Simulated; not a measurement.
Species: the seaborgium ion Sg0.625+. Configuration: [Hg] 5f14 6p5.375 6d4 7s2 (fractional occupations, a model configuration). Calculated with a radial shooting solver on a logarithmic mesh with Libxc functionals: scalar-relativistic Kohn-Sham, PBE, spin-unpolarised, spherical densities, point nucleus.

Normalised radial functions P(r) = r R(r), r in bohr:

| r | 5p |
|---|---|
| 0.001039 | 0.0112 |
| 0.001653 | 0.0227 |
| 0.00265 | 0.0462 |
| 0.004248 | 0.0918 |
| 0.006757 | 0.1727 |
| 0.01083 | 0.3023 |
| 0.01737 | 0.4505 |
| 0.02762 | 0.4787 |
| 0.04428 | 0.1391 |
| 0.07099 | -0.5195 |
| 0.1129 | -0.4983 |
| 0.181 | 0.6950 |
| 0.2902 | 0.4707 |
| 0.4615 | -1.3770 |
| 0.7399 | -1.1532 |
| 1.186 | -0.1951 |
| 1.887 | -0.0064 |
| 3.025 | 0.0000 |
| 4.849 | 0.0000 |
| 7.712 | 0.0000 |

5p: eigenvalue -379.24 eV, 3 radial nodes at r = 0.0492, 0.140, 0.326 bohr, <r> = 0.579 bohr, 90 % of the charge inside 0.821 bohr.

Run time: the run behind this took 0.29 s of wall time on one thread (processor not recorded).
